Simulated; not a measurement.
# Molecular dynamics of Nb4BS8

The input (input.yaml):

```yaml
accuracy: low
crystal:
  lattice:
    - [6.7, 0.0, 0.0]
    - [-3.35, 5.80237, 0.0]
    - [0.0, 0.0, 16.15]
  atoms:
    - { symbol: Nb, position: [-0.01751206, -0.00257493, 0.16414764] }
    - { symbol: S, position: [0.32987931, 0.17929992, 0.26257914] }
    - { symbol: S, position: [0.31420699, 0.14761772, 0.06354549] }
    - { symbol: Nb, position: [-0.01751361, 0.48491659, 0.16414858] }
    - { symbol: S, position: [0.32988784, 0.6504522, 0.26258007] }
    - { symbol: S, position: [0.31421138, 0.6664612, 0.06354487] }
    - { symbol: Nb, position: [0.49532016, -0.0023983, 0.16420924] }
    - { symbol: S, position: [0.82004119, 0.15994881, 0.26088062] }
    - { symbol: S, position: [0.81974902, 0.15980351, 0.06746579] }
    - { symbol: Nb, position: [0.48684013, 0.49334833, 0.14789787] }
    - { symbol: S, position: [0.80155158, 0.65070467, 0.26289029] }
    - { symbol: S, position: [0.83248427, 0.66617142, 0.06363359] }
    - { symbol: B, position: [0.4877337, 0.49379935, 0.2834363] }
basis:
  ecutwfc: 420.0
kpoints:
  mp_grid: { grid: [2, 2, 1] }
hamiltonian:
  xc: pbe
scf:
  occupations: { method: fermi_dirac, width: 0.05 }
  lower_state_search: "off"
md:
  timestep: 1
  n_steps: 180
  ensemble: nve
  temperature: 1800.0
  initial_velocities: maxwell_boltzmann
  seed: 310888
```

Run as:

```bash
$ dft run input.yaml --threads 1 --pin off --max-ram 3072MiB --backend cpu --events-out ev --progress --plain --runs-dir out
```

It starts from a partly relaxed structure (largest force component 0.07 eV/Å).

Output, in part (step lines):

```
md step     0: t =     0.00 fs  T =  1800.0 K  F+E_penalty+E_count = -25593.30537025 eV  E_kin = 2.792016 eV  conserved = -25590.51335428 eV  (11 SCF iters)
md step     1: t =     1.00 fs  T =  1793.7 K  F+E_penalty+E_count = -25593.29560926 eV  E_kin = 2.782308 eV  conserved = -25590.51330101 eV  (9 SCF iters)
md step     2: t =     2.00 fs  T =  1775.1 K  F+E_penalty+E_count = -25593.26663271 eV  E_kin = 2.753401 eV  conserved = -25590.51323136 eV  (9 SCF iters)
md step     3: t =     3.00 fs  T =  1744.7 K  F+E_penalty+E_count = -25593.21943476 eV  E_kin = 2.706285 eV  conserved = -25590.51314960 eV  (9 SCF iters)
md step     4: t =     4.00 fs  T =  1703.4 K  F+E_penalty+E_count = -25593.15524162 eV  E_kin = 2.642183 eV  conserved = -25590.51305883 eV  (9 SCF iters)
md step     5: t =     5.00 fs  T =  1652.0 K  F+E_penalty+E_count = -25593.07546051 eV  E_kin = 2.562500 eV  conserved = -25590.51296085 eV  (5 SCF iters)
md step     6: t =     6.00 fs  T =  1591.6 K  F+E_penalty+E_count = -25592.98164701 eV  E_kin = 2.468791 eV  conserved = -25590.51285627 eV  (4 SCF iters)
md step     7: t =     7.00 fs  T =  1523.2 K  F+E_penalty+E_count = -25592.87548476 eV  E_kin = 2.362739 eV  conserved = -25590.51274569 eV  (3 SCF iters)
[... lines left out ...]
md step   178: t =   178.00 fs  T =  1006.0 K  F+E_penalty+E_count = -25592.07275483 eV  E_kin = 1.560458 eV  conserved = -25590.51229688 eV  (3 SCF iters)
md step   179: t =   179.00 fs  T =   972.1 K  F+E_penalty+E_count = -25592.02010427 eV  E_kin = 1.507841 eV  conserved = -25590.51226321 eV  (3 SCF iters)
md step   180: t =   180.00 fs  T =   936.1 K  F+E_penalty+E_count = -25591.96427863 eV  E_kin = 1.452054 eV  conserved = -25590.51222509 eV  (8 SCF iters)
```

The steps, from the saved trajectory:

| time (fs) | T (K) | potential energy less start (eV) | conserved less start (meV/atom) |
| --- | --- | --- | --- |
| 0.0 | 1800 | 0.000 | 0.00 |
| 6.0 | 1592 | 0.324 | 0.04 |
| 12.0 | 1105 | 1.080 | 0.09 |
| 18.0 | 612 | 1.844 | 0.15 |
| 24.0 | 378 | 2.208 | 0.17 |
| 30.0 | 483 | 2.045 | 0.14 |
| 36.0 | 773 | 1.595 | 0.09 |
| 42.0 | 1023 | 1.206 | 0.06 |
| 48.0 | 1091 | 1.100 | 0.06 |
| 54.0 | 959 | 1.306 | 0.08 |
| 60.0 | 732 | 1.659 | 0.12 |
| 66.0 | 562 | 1.922 | 0.13 |
| 72.0 | 524 | 1.981 | 0.13 |
| 78.0 | 609 | 1.849 | 0.12 |
| 84.0 | 768 | 1.603 | 0.10 |
| 90.0 | 915 | 1.374 | 0.09 |
| 96.0 | 997 | 1.247 | 0.09 |
| 102.0 | 1034 | 1.189 | 0.10 |
| 108.0 | 1080 | 1.118 | 0.10 |
| 114.0 | 1127 | 1.045 | 0.09 |
| 120.0 | 1117 | 1.061 | 0.08 |
| 126.0 | 1026 | 1.202 | 0.09 |
| 132.0 | 887 | 1.417 | 0.10 |
| 138.0 | 748 | 1.633 | 0.10 |
| 144.0 | 634 | 1.811 | 0.11 |
| 150.0 | 609 | 1.849 | 0.14 |
| 156.0 | 782 | 1.581 | 0.12 |
| 162.0 | 1041 | 1.178 | 0.07 |
| 168.0 | 1168 | 0.981 | 0.06 |
| 174.0 | 1115 | 1.064 | 0.07 |
| 180.0 | 936 | 1.341 | 0.09 |

All steps were run. The conserved energy stayed within 0.18 meV per atom of its start (net change 0.087 meV per atom), so the integration is sound. Over the second half the temperature averaged 0.53 of the 1800 K drawn at the start: a run that starts near a minimum puts about half its kinetic energy into the potential. A run of 0.18 ps of so small a system gives no equilibrium averages. Limits of this set-up: coarse k mesh, slab without dipole correction, odd electron count without spin, low accuracy level.

Mean squared displacements from the first frame to the last, about the centre of mass: Nb 0.02 Å², S 0.04 Å², B 0.03 Å².

Last frame:

```xyz
13
Lattice="6.7000 0.0000 0.0000 -3.3500 5.8024 0.0000 0.0000 0.0000 16.1500" Properties=species:S:1:pos:R:3
Nb -0.140 0.067 2.604
S 1.620 0.864 4.394
S 1.765 0.822 0.953
Nb -1.859 2.799 2.603
S 0.072 3.732 4.208
S -0.279 3.959 1.104
Nb 3.343 -0.108 2.774
S 4.931 0.880 4.277
S 4.714 0.963 1.159
Nb 1.762 2.867 2.330
S 3.261 3.918 4.286
S 3.395 4.005 0.829
B 1.718 2.748 4.545
```

The run took 11 min on 1 thread of AMD EPYC 9R14 (Zen 4), on a shared host, peak memory 0.99 GiB.
